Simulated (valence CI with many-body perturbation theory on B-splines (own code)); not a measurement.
# Energy levels of Rn71+

Calculated by relativistic CI+MBPT: five valence electrons over a frozen Dirac-Fock core [Ne], radial functions for each j: 9 s, 9 p, 8 d, 6 f, 3 g, 1 h, with the one-electron correlation potential Σ1, the two-electron term Σ2, the three-electron term Σ3, Breit, model QED; selected CI, second order for the rest (own B-spline code, finite nucleus).

No measured spectrum was set against this ion. As an estimate, large intervals hold to a few tenths of a per cent, small ones and those within an open d or f shell to about a per cent. Among the levels kept, up to 620 cm⁻¹ of a level comes from second order outside the variational space, and about a tenth of that is noise between levels of different J, which matters for small intervals.

Levels 1 to 45 of 53, with energies above the lowest level, (3s^2 3p1/2^2 3p3/2) J=3/2. "Leading %" is the weight of the configuration and term that name the level; weights of strongly mixed levels are sums over their largest components and can fall short. In the jj column 3d3/2^4 stands for four electrons in 3d with j = 3/2. Lifetimes count E1, E2, E3, M1 and M2 decay at the calculated energies, and are blank where another channel may lead or the interval is too uncertain; long ones can be off by a factor of two.

```csv
No.,Configuration,Term,J,E (Ry),Leading %,Lifetime,g,Second component,Leading jj
1,3s²3p³,²P°,3/2,0.00,49,,1.327,27 % 3s²3p³ ²D°,3s^2 3p1/2^2 3p3/2 (100 %)
2,3s²3p²3d,²D,3/2,20.50,42,53.1 ps,0.775,33 % 3s²3p²3d ⁴F,3s^2 3p1/2^2 3d3/2 (100 %)
3,3s²3p²3d,²D,5/2,33.73,35,1.79 ps,1.186,19 % 3s²3p²3d ⁴D,3s^2 3p1/2^2 3d5/2 (99 %)
4,3s²3p³,⁴S°,3/2,53.05,55,285 ps,1.450,44 % 3s²3p³ ²D°,3s^2 3p1/2 3p3/2^2 (100 %)
5,3s²3p³,²D°,5/2,54.05,99,479 ps,1.180,,3s^2 3p1/2 3p3/2^2 (99 %)
6,3s²3p³,²P°,1/2,55.44,99,488 ps,0.639,,3s^2 3p1/2 3p3/2^2 (99 %)
7,3s3p⁴,⁴P,5/2,69.50,65,833 fs,1.444,29 % 3s3p⁴ ²D,3s 3p1/2^2 3p3/2^2 (94 %)
8,3s3p⁴,²P,3/2,71.88,30,417 fs,1.132,20 % 3s3p⁴ ²D,3s 3p1/2^2 3p3/2^2 (58 %)
9,3s3p⁴,²S,1/2,72.27,53,454 fs,1.949,21 % 3s3p⁴ ⁴P,3s 3p1/2^2 3p3/2^2 (81 %)
10,3s²3p²3d,⁴F,5/2,73.26,47,67.4 ps,0.955,43 % 3s²3p²3d ²F,3s^2 3p1/2 3p3/2 3d3/2 (99 %)
11,3s²3p²3d,⁴D,1/2,73.60,78,52.5 ps,0.255,14 % 3s²3p²3d ²P,3s^2 3p1/2 3p3/2 3d3/2 (98 %)
12,3s²3p²3d,⁴F,3/2,73.68,29,869 fs,0.903,27 % 3s²3p²3d ⁴D,3s^2 3p1/2 3p3/2 3d3/2 (87 %)
13,3s²3p²3d,²G,7/2,74.33,56,317 ps,1.004,25 % 3s²3p²3d ²F,3s^2 3p1/2 3p3/2 3d3/2 (99 %)
14,3s²3p²3d,²D,5/2,77.08,37,92.0 fs,1.138,25 % 3s²3p²3d ²F,3s^2 3p1/2 3p3/2 3d3/2 (95 %)
15,3s²3p²3d,²P,1/2,78.16,34,64.8 fs,1.655,28 % 3s²3p²3d ⁴P,3s^2 3p1/2 3p3/2 3d3/2 (84 %)
16,3s²3p²3d,²D,3/2,78.37,25,43.9 fs,1.200,20 % 3s²3p²3d ⁴P,3s^2 3p1/2 3p3/2 3d3/2 (71 %)
17,3s²3p²3d,⁴D,7/2,85.26,48,239 ps,1.297,37 % 3s²3p²3d ⁴F,3s^2 3p1/2 3p3/2 3d5/2 (100 %)
18,3s²3p²3d,²G,9/2,86.38,64,10.6 ns,1.171,35 % 3s²3p²3d ⁴F,3s^2 3p1/2 3p3/2 3d5/2 (100 %)
19,3s²3p²3d,²P,3/2,86.48,47,2.04 ps,1.314,23 % 3s²3p²3d ⁴P,3s^2 3p1/2 3p3/2 3d5/2 (98 %)
20,3s²3p²3d,²F,5/2,86.78,40,2.50 ps,1.102,24 % 3s²3p²3d ²D,3s^2 3p1/2 3p3/2 3d5/2 (99 %)
21,3s²3p²3d,²D,5/2,88.33,40,731 fs,1.283,38 % 3s²3p²3d ⁴P,3s^2 3p1/2 3p3/2 3d5/2 (97 %)
22,3s²3p²3d,²F,7/2,88.59,66,977 fs,1.126,17 % 3s²3p²3d ⁴F,3s^2 3p1/2 3p3/2 3d5/2 (99 %)
23,3s²3p²3d,²D,3/2,89.37,60,1.33 ps,0.931,23 % 3s²3p²3d ²P,3s^2 3p1/2 3p3/2 3d5/2 (99 %)
24,3s²3p²3d,²P,1/2,89.66,55,976 fs,1.218,37 % 3s²3p²3d ²S,3s^2 3p1/2 3p3/2 3d5/2 (98 %)
25,3s3p³3d,⁴D°,5/2,89.68,29,12.5 ps,1.237,17 % 3s3p³3d ⁶D°,3s 3p1/2^2 3p3/2 3d3/2 (97 %)
26,3s3p³3d,⁴D°,3/2,89.85,28,3.66 ps,1.221,20 % 3s3p³3d ⁶D°,3s 3p1/2^2 3p3/2 3d3/2 (97 %)
27,3s3p³3d,⁴P°,1/2,90.10,47,12.2 ps,2.289,26 % 3s3p³3d ⁶D°,3s 3p1/2^2 3p3/2 3d3/2 (98 %)
28,3s3p³3d,²F°,7/2,90.68,25,11.2 ps,1.214,22 % 3s3p³3d ⁴F°,3s 3p1/2^2 3p3/2 3d3/2 (97 %)
29,3s3p³3d,²D°,3/2,92.21,20,484 fs,1.006,12 % 3s3p³3d ⁴D°,3s 3p1/2^2 3p3/2 3d3/2 (83 %)
30,3s²3p3d²,⁴G°,5/2,92.92,18,346 fs,0.845,18 % 3s3p³3d ²F°,3s 3p1/2^2 3p3/2 3d3/2 (64 %)
31,3s3p³3d,⁴D°,1/2,93.48,40,223 fs,0.546,26 % 3s3p³3d ²P°,3s 3p1/2^2 3p3/2 3d3/2 (85 %)
32,3s²3p3d²,⁴G°,5/2,95.29,32,106 fs,0.815,23 % 3s²3p3d² ²F°,3s^2 3p1/2 3d3/2^2 (63 %)
33,3s²3p3d²,²P°,1/2,99.04,40,68.5 fs,0.632,32 % 3s²3p3d² ⁴D°,3s^2 3p1/2 3d3/2^2 (84 %)
34,3s²3p3d²,²D°,3/2,99.42,35,43.2 fs,0.798,27 % 3s²3p3d² ⁴F°,3s^2 3p1/2 3d3/2^2 (82 %)
35,3s3p³3d,⁴F°,9/2,101.65,50,16.8 ps,1.328,26 % 3s3p³3d ⁶D°,3s 3p1/2^2 3p3/2 3d5/2 (99 %)
36,3s3p³3d,⁴D°,5/2,103.22,29,835 fs,1.358,20 % 3s3p³3d ⁴P°,3s 3p1/2^2 3p3/2 3d5/2 (97 %)
37,3s3p³3d,⁴D°,7/2,103.82,33,1.24 ps,1.264,20 % 3s3p³3d ²F°,3s 3p1/2^2 3p3/2 3d5/2 (94 %)
38,3s3p³3d,²D°,3/2,104.17,35,797 fs,1.113,17 % 3s3p³3d ⁴D°,3s 3p1/2^2 3p3/2 3d5/2 (93 %)
39,3s3p³3d,²F°,7/2,105.22,29,257 fs,1.172,17 % 3s3p³3d ⁴D°,3s 3p1/2^2 3p3/2 3d5/2 (85 %)
40,3s3p³3d,²P°,1/2,106.19,47,1.31 ps,0.720,31 % 3s3p³3d ⁴D°,3s 3p1/2^2 3p3/2 3d5/2 (96 %)
41,3s3p³3d,²D°,5/2,106.42,16,430 fs,1.102,10 % 3s²3p3d² ⁴F°,3s 3p1/2^2 3p3/2 3d5/2 (71 %)
42,3s3p³3d,²P°,3/2,106.66,19,311 fs,1.345,12 % 3s3p³3d ⁴P°,3s 3p1/2^2 3p3/2 3d5/2 (82 %)
43,3s²3p3d²,⁴G°,7/2,107.21,52,1.15 ps,1.011,15 % 3s²3p3d² ²G°,3s^2 3p1/2 3d3/2 3d5/2 (96 %)
44,3s²3p3d²,²D°,5/2,107.60,23,762 fs,1.041,19 % 3s²3p3d² ⁴G°,3s^2 3p1/2 3d3/2 3d5/2 (91 %)
45,3s²3p3d²,⁴D°,3/2,108.12,42,1.03 ps,1.142,19 % 3s²3p3d² ²D°,3s^2 3p1/2 3d3/2 3d5/2 (97 %)
```

The ionisation energy to 3s²3p² ³P0 of the next ion comes out as 8715.1 eV (NIST: 8710 ± 60 eV (theoretical)). All 53 levels together are meant to be complete up to 112.71 Ry.

The run behind this took 3 min (wall time) on one thread of AMD EPYC 7R43 (Zen 3). The host was shared, so the time is rough.
